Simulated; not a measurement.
`C[SiH](O)BO` + `C[Si](O)(O)O` → `C[SiH](O)O[Si](C)(O)O` + `BO`  (cleavage of the Si–B bond)

Calculated with an electronic-structure code (gas phase, PBE0-D4/def2-TZVP geometries, no zero-point term in ΔE). CCSD(T)/CBS is the MP2 limit (def2-TZVPP, def2-QZVPP) plus CCSD(T) − MP2 in def2-TZVPP, frozen cores. This one scheme is used for every species. DFT in def2-TZVPP. B3LYP here is the variant with VWN-RPA as its local correlation; programs differ in this. One conformer a species, not always the lowest.

```json
{"level": "B3LYP", "ΔE (kJ/mol)": "-161.1"}
{"level": "CCSD/def2-TZVPP", "ΔE (kJ/mol)": "-169.1"}
```

Q: What does CCSD(T)/CBS give? (An estimate is asked.)

A: Computed: -167.3 kJ/mol. The listed levels differ from it by 6.2, -1.8 kJ/mol.

Largest T1 diagnostic among the species: 0.014.

The D4 term adds −7.9 kJ/mol with B3LYP and −5.1 kJ/mol with PBE0; it sums over pairs of atoms, weighted by their polarisabilities, and B3LYP, whose exchange is more repulsive, gets the larger term. From BLYP to BHLYP (50 % exact exchange), in def2-TZVPP and without D4, ΔE moves by −20.6 kJ/mol.

CCSD(T)/CBS has its own doubt, a few kJ/mol and more with outer-core shells, so smaller differences from it don't rank the levels.

Wall times of runs on species here (5 to 18 atoms): PBE0-D4/def2-TZVPP single point (4 runs), 0.65 to 3.2 s each on 2 to 4 threads, plus one NVIDIA H100 GPU for one of the runs; PBE0-D4/def2-TZVP vibrational analysis (3 runs), 13 s to 2.6 min each on 2 to 4 threads. The processor was Arm Neoverse V2 (where recorded). Some hosts and some GPUs were shared with other jobs. The program was a development build.
